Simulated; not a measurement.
CH₄ClNSi (`C=N[SiH2]Cl`), charge 0, multiplicity 1.

**Question.** Give a relaxed structure at PBE0-D4/def2-TZVP. (Best estimate.)

**Answer.** The program gave:
Z-matrix (Å, degrees):
```
Si
N 1 1.722
Cl 1 2.066 2 113.1
H 1 1.478 2 108.1 3 119.3
H 1 1.478 2 108.1 3 -119.3
C 2 1.257 1 127.9 3 -0.0
H 6 1.099 2 123.9 1 0.0
H 6 1.096 2 120.1 1 -180.0
```
Point group Cs.

Wall-clock time of a run on this molecule: PBE0-D4/def2-TZVP vibrational analysis, 2 min. It ran on 2 threads of Arm Neoverse V1. Shared host; development build.
